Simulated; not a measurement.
One reagent, a row of partners

Four-centre ligand exchange: SiH₄O ([OH][SiH3]) meets different compounds of Si. Each row is one chosen step, not always the lowest open to these reactants.

Gas-phase electronic energies, without zero-point energy, by CCSD(T) at an estimated basis limit (MP2 extrapolated from triple and quadruple zeta, plus CCSD(T) − MP2 in triple zeta); the program, def2-TZVPP and QZVPP, frozen cores, on PBE0-D4/def2-TZVP structures. Extrapolation: Hartree–Fock as exp(−7.88 √X), correlation as X^−2.97. All energies, in kcal/mol, count from the separated reactants, without counterpoise correction; the start and end structures are the complexes reached by relaxing down from the saddle, and deeper ones may exist. Brackets give SMILES, or, where every atom is bracketed, only which atoms are joined. Steps whose reference was doubtful or whose search ended elsewhere are left out.

| reactants | products | broken | formed | start structure | saddle | end structure | saddle by PBE-D4/TZ |
| --- | --- | --- | --- | --- | --- | --- | --- |
| SiH₂Cl₂ ([Cl][SiH2][Cl]) + SiH₄O ([OH][SiH3]) | Si₂H₄Cl₂O ([SiH3][O][SiH]([Cl])[Cl]) + H₂ | H–O, H–Si | H–H, O–Si | -3.77 | 32.77 | -27.56 | 25.11 |
| SiNH₅ ([NH2][SiH3]) + SiH₄O ([OH][SiH3]) | Si₂NH₇O ([NH2][SiH2][O][SiH3]) + H₂ | H–O, H–Si | H–H, O–Si | -2.05 | 29.61 | -27.45 | 22.72 |
| SiHCl₃ ([Cl][SiH]([Cl])[Cl]) + SiH₄O ([OH][SiH3]) | Si₂H₃Cl₃O ([SiH3][O][Si]([Cl])([Cl])[Cl]) + H₂ | H–O, H–Si | H–H, O–Si | -3.60 | ? | -26.37 | 25.16 |
| SiH₃Cl ([SiH3][Cl]) + SiH₄O ([OH][SiH3]) | Si₂H₅ClO ([SiH3][O][SiH2][Cl]) + H₂ | H–O, H–Si | H–H, O–Si | -3.53 | 34.63 | -25.59 | 26.91 |
| CH₆Si ([CH3][SiH3]) + SiH₄O ([OH][SiH3]) | CH₈OSi₂ ([CH3][SiH2][O][SiH3]) + H₂ | H–O, H–Si | H–H, O–Si | -2.33 | 36.55 | -23.13 | 29.26 |
| Si₂H₆ ([SiH3][SiH3]) + SiH₄O ([OH][SiH3]) | Si₃H₈O ([SiH3][O][SiH2][SiH3]) + H₂ | H–O, H–Si | H–H, O–Si | -2.17 | 36.77 | -19.33 | 29.17 |

Fit a straight line of the saddle against the PBE-D4 saddle to the 5 complete rows, and use it to predict the missing value.

Means: x̄ = 26.63, ȳ = 34.07. Σ(x − x̄)(y − ȳ) = 32.95 and Σ(x − x̄)² = 31.05, so the slope is 1.061 (correlation 0.99). For x = 25.16: y = 34.07 + 1.061 × (25.16 − (26.63)) = 32.51 kcal/mol. The calculation gives 31.93 kcal/mol, so the line misses by 0.58 kcal/mol.

Above its own start structure that saddle lies 35.53 kcal/mol.

How do the PBE-D4 saddles lie against the coupled-cluster estimate?

All lower, by 6.77 to 7.73 kcal/mol.

No T1 diagnostic of these runs exceeds 0.014.

For scale, one of the runs: CCSD(T)/def2-TZVPP, 311 basis functions, launched by `dft run in.yaml --threads 4 --pin off --events-out ev --progress --plain --max-ram 66560MiB --backend cuda --devices 0, --max-vram 37GiB`. Time: 14 s of wall clock on 4 CPU threads of an AMD EPYC 7R13 and a share of one NVIDIA H100; the host was shared. Peak host memory: 0.84 GiB.
